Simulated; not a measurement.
Vertical ionisation energy (eV) of eight silicon and germanium compounds: PBE beside PBE0, computed with an electronic-structure code for isolated molecules in the bases named; differences from unrounded values. The eight are the first of their class met in an unordered collection, after screening for sound electronic states; none was chosen by its value. Functionals give these values as differences of separate SCF runs (ΔSCF), EOM-CCSD as a root; each molecule has one DFT geometry for both levels.

| molecule | basis | PBE0 | PBE | difference |
|---|---|---|---|---|
| Si(H)(OH)2(SMe) (CH6O2SSi), SMILES CS[SiH](O)O | def2-SVPD | 9.23 | 9.08 | -0.15 |
| Ge(H)(Me)2(OH) (C2H8GeO), SMILES [CH3][GeH]([CH3])[OH] | def2-SVPD | 10.00 | 9.62 | -0.37 |
| FH6NOSi2, SMILES N[SiH2]O[SiH2]F | def2-SVPD | 10.31 | 9.78 | -0.53 |
| C3H8OSi2, SMILES O[Si@@H]1CC=C[SiH2]1 | def2-SVPD | 9.20 | 8.87 | -0.33 |
| C3H4O2Si, SMILES C1(=O)CC([SiH2]1)=O | def2-SVPD | 8.89 | 8.49 | -0.40 |
| C4H6Si, SMILES [SiH2]1C=CC=C1 | def2-SVPD | 8.78 | 8.80 | 0.02 |
| C4H7NSi, SMILES C(=C)([SiH2]N)C#C | def2-SVPD | 8.99 | 8.68 | -0.31 |
| 1,3-oxasiletane-2,4-dione (C2H2O3Si), SMILES O1C([SiH2]C1=O)=O | def2-TZVPD | 10.16 | 9.74 | -0.42 |

PBE lies below PBE0 in 7 and above it in 1 of the eight; the mean signed difference is -0.31 and the largest -0.53 eV.
